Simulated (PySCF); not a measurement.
CH5FO2Si2, SMILES O=C(O)[Si@@H](F)[SiH3]. Atoms are numbered in the order given.

```xyz
11

O      1.4218     1.6179     0.1863
C      1.3115     0.4933    -0.2376
O      2.3464    -0.3176    -0.4510
Si    -0.4433    -0.1743    -0.6232
F     -0.4147    -1.7656    -0.9713
Si    -1.7359     0.2336     1.2846
H      3.1507     0.1734    -0.2033
H     -0.9097     0.5586    -1.8338
H     -3.0902    -0.3754     1.1219
H     -1.8651     1.7089     1.4691
H     -1.0588    -0.3685     2.4717
```

Geometry: PBE0-D3(BJ)/def2-SVP. The structure was generated by enumeration; whether it is a known compound was not checked. Other conformers were not sampled.

Method: B3LYP/def2-TZVP (PySCF).

ESP charges are fitted to the potential on shells at 1.4 to 2.0 van der Waals radii. Atomic charges (e):

```tsv
atom	meta-Löwdin	Mulliken	ESP fit	Löwdin	IAO
O1	-0.45	-0.30	-0.51	0.10	___
C2	0.31	0.17	0.53	-0.62	0.28
O3	-0.44	-0.34	-0.55	0.11	-0.47
Si4	0.81	0.54	0.42	0.18	___
F5	-0.50	-0.33	-0.26	-0.02	___
Si6	0.23	0.09	0.09	0.17	0.32
H7	0.35	0.31	0.43	0.19	___
H8	-0.09	-0.05	-0.07	-0.03	-0.13
H9	-0.07	-0.03	-0.03	-0.03	-0.10
H10	-0.07	-0.02	-0.03	-0.03	-0.10
H11	-0.07	-0.03	-0.03	-0.03	-0.10
```

Q: What belongs in the gaps? (Estimate from the structure and the level; the computed values follow.)

A: 
- O1, IAO: -0.46
- Si4, IAO: 0.93
- F5, IAO: -0.54
- H7, IAO: 0.37

Q: Give the Mayer and Wiberg (Löwdin basis) orders of the bonds. (An estimate is asked for; the answer gives what the named calculation found.)

A: 
```json
[
 {"bond": "O1–C2", "Mayer": "1.94", "Wiberg": "2.69"},
 {"bond": "C2–O3", "Mayer": "1.20", "Wiberg": "1.87"},
 {"bond": "C2–Si4", "Mayer": "0.86", "Wiberg": "1.00"},
 {"bond": "Si4–F5", "Mayer": "1.06", "Wiberg": "1.68"},
 {"bond": "Si4–Si6", "Mayer": "0.93", "Wiberg": "1.09"},
 {"bond": "O3–H7", "Mayer": "0.85", "Wiberg": "0.95"},
 {"bond": "Si4–H8", "Mayer": "0.92", "Wiberg": "0.90"},
 {"bond": "Si6–H9", "Mayer": "0.94", "Wiberg": "0.96"},
 {"bond": "Si6–H10", "Mayer": "0.94", "Wiberg": "0.96"},
 {"bond": "Si6–H11", "Mayer": "0.94", "Wiberg": "0.96"}
]
```
